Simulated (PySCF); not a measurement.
Al2Cl2F4, singlet, geometry from GFN2-xTB (such geometries of metal compounds can be far from the true shape), with bond 4-1 at 1.3 times its length; TPSS/STO-3G (PySCF).

Input for PySCF:
```python
from pyscf import gto, scf, dft

mol = gto.M(
    atom='''
Al    1.45964656   -0.00886966    0.00954025
Al   -1.45964656    0.00886966   -0.00954025
Cl    0.00973733    1.60173173   -0.00065421
F     2.46346307   -0.01420448    1.88895532
F     2.25063673   -0.01426459   -1.42594686
Cl   -0.00973733   -1.60173173    0.00065421
F    -2.25063673    0.01426459    1.42594686
F    -2.23181311    0.01297337   -1.45524415
''',
    basis='sto-3g',
    verbose=4,
)

mf = dft.RKS(mol)
mf.xc = 'tpss'
mf.kernel()
```

It wrote (shortened):

```
PySCF version 2.14.0

[INPUT] verbose = 4
[INPUT] num. atoms = 8
[INPUT] num. electrons = 96
[INPUT] charge = 0
[INPUT] spin (= nelec alpha-beta = 2S) = 0
[INPUT] symmetry False subgroup None
[INPUT] Mole.unit = angstrom
[INPUT] Symbol           X                Y                Z      unit          X                Y                Z       unit  Magmom
[INPUT]  1 Al     1.459646560000  -0.008869660000   0.009540250000 AA    2.758332237064  -0.016761228218   0.018028459660 Bohr   0.0
[INPUT]  2 Al    -1.459646560000   0.008869660000  -0.009540250000 AA   -2.758332237064   0.016761228218  -0.018028459660 Bohr   0.0
[INPUT]  3 Cl     0.009737330000   1.601731730000  -0.000654210000 AA    0.018400886885   3.026834294726  -0.001236277728 Bohr   0.0
[INPUT]  4 F      2.463463070000  -0.014204480000   1.888955320000 AA    4.655270520280  -0.026842576942   3.569608216340 Bohr   0.0
[INPUT]  5 F      2.250636730000  -0.014264590000  -1.425946860000 AA    4.253087025587  -0.026956168379  -2.694649033584 Bohr   0.0
[INPUT]  6 Cl    -0.009737330000  -1.601731730000   0.000654210000 AA   -0.018400886885  -3.026834294726   0.001236277728 Bohr   0.0
[INPUT]  7 F     -2.250636730000   0.014264590000   1.425946860000 AA   -4.253087025587   0.026956168379   2.694649033584 Bohr   0.0
[INPUT]  8 F     -2.231813110000   0.012973370000  -1.455244150000 AA   -4.217515539114   0.024516116213  -2.750012887875 Bohr   0.0

nuclear repulsion = 762.077680094747
number of shells = 32
number of NR pGTOs = 168
number of NR cGTOs = 56
basis = sto-3g
ecp = {}

******** <class 'pyscf.dft.rks.RKS'> ********
method = RKS
initial guess = minao
damping factor = 0
level_shift factor = 0
DIIS = <class 'pyscf.scf.diis.CDIIS'>
diis_start_cycle = 1
diis_space = 8
diis_damp = 0
SCF conv_tol = 1e-09
SCF conv_tol_grad = None
SCF max_cycles = 50
direct_scf = True
direct_scf_tol = 1e-13
XC library pyscf.dft.libxc version 7.1.2
    S. Lehtola, C. Steigemann, M. J. T. Oliveira, and M. A. L. Marques,  SoftwareX 7, 1–5 (2018)
XC functionals = tpss
    J. Tao, J. P. Perdew, V. N. Staroverov, and G. E. Scuseria,  Phys. Rev. Lett. 91, 146401 (2003)
    J. P. Perdew, J. Tao, V. N. Staroverov, and G. E. Scuseria,  J. Chem. Phys. 120, 6898 (2004)
    J. Tao, J. P. Perdew, V. N. Staroverov, and G. E. Scuseria,  Phys. Rev. Lett. 91, 146401 (2003)
    J. P. Perdew, J. Tao, V. N. Staroverov, and G. E. Scuseria,  J. Chem. Phys. 120, 6898 (2004)
radial grids:
    Treutler-Ahlrichs [JCP 102, 346 (1995); DOI:10.1063/1.469408] (M4) radial grids

becke partition: Becke, JCP 88, 2547 (1988); DOI:10.1063/1.454033
pruning grids: <function nwchem_prune>
grids dens level: 3
symmetrized grids: False
atomic radii adjust function: <function treutler_atomic_radii_adjust>
small_rho_cutoff = 0
Set gradient conv threshold to 3.16228e-05
Initial guess from minao.
tot grids = 133168
init E= -1783.119823824
  HOMO = -0.493284461151562  LUMO = -0.176780854541191  gap/eV = 8.61250
cycle= 1 E= -1782.91096387775  delta_E= 0.209  |g|= 0.95  |ddm|= 3.55
  HOMO = 0.118474756989444  LUMO = 0.127201362606602  gap/eV = 0.23746
cycle= 2 E= -1772.27253072033  delta_E= 10.6  |g|= 3.88  |ddm|= 8.86

WARN: HOMO 0.0357710442798667 == LUMO 0.0362536712155288

cycle= 3 E= -1780.81536956614  delta_E= -8.54  |g|= 1.78  |ddm|= 7.74
  HOMO = 0.0649905543234425  LUMO = 0.101939813653529  gap/eV = 1.00544
cycle= 4 E= -1783.28327016975  delta_E= -2.47  |g|= 0.405  |ddm|= 4.16
  HOMO = 0.057274273816968  LUMO = 0.115787610881852  gap/eV = 1.59223
cycle= 5 E= -1783.32512184729  delta_E= -0.0419  |g|= 0.273  |ddm|= 0.636
  HOMO = 0.0291450222728333  LUMO = 0.119635917869805  gap/eV = 2.46238
cycle= 6 E= -1783.34838896486  delta_E= -0.0233  |g|= 0.16  |ddm|= 0.264
  HOMO = -0.028335833772488  LUMO = 0.0889776024107358  gap/eV = 3.19226
cycle= 7 E= -1783.36051520484  delta_E= -0.0121  |g|= 0.0589  |ddm|= 0.34
  HOMO = -0.0376001845994481  LUMO = 0.0860787934589768  gap/eV = 3.36548
cycle= 8 E= -1783.36213827516  delta_E= -0.00162  |g|= 0.0077  |ddm|= 0.111
  HOMO = -0.040287907310995  LUMO = 0.0843705262139839  gap/eV = 3.39213
cycle= 9 E= -1783.36216478023  delta_E= -2.65e-05  |g|= 0.00374  |ddm|= 0.0217
  HOMO = -0.0401470790306866  LUMO = 0.0844038980545383  gap/eV = 3.38920
cycle= 10 E= -1783.36216980825  delta_E= -5.03e-06  |g|= 0.00109  |ddm|= 0.00732
  HOMO = -0.0403794624665785  LUMO = 0.0841940973609914  gap/eV = 3.38982
cycle= 11 E= -1783.36217024377  delta_E= -4.36e-07  |g|= 0.000631  |ddm|= 0.00208
  HOMO = -0.0406160080716308  LUMO = 0.084065404238074  gap/eV = 3.39275
cycle= 12 E= -1783.36217045596  delta_E= -2.12e-07  |g|= 1.86e-05  |ddm|= 0.00149
  HOMO = -0.0406144876896062  LUMO = 0.0840666072881054  gap/eV = 3.39275
cycle= 13 E= -1783.3621704561  delta_E= -1.4e-10  |g|= 3.63e-06  |ddm|= 3.61e-05
  HOMO = -0.0406117456575254  LUMO = 0.0840670887905356  gap/eV = 3.39268
Extra cycle  E= -1783.36217045605  delta_E= 4.73e-11  |g|= 1.06e-05  |ddm|= 2.91e-05
converged SCF energy = -1783.36217045605
```
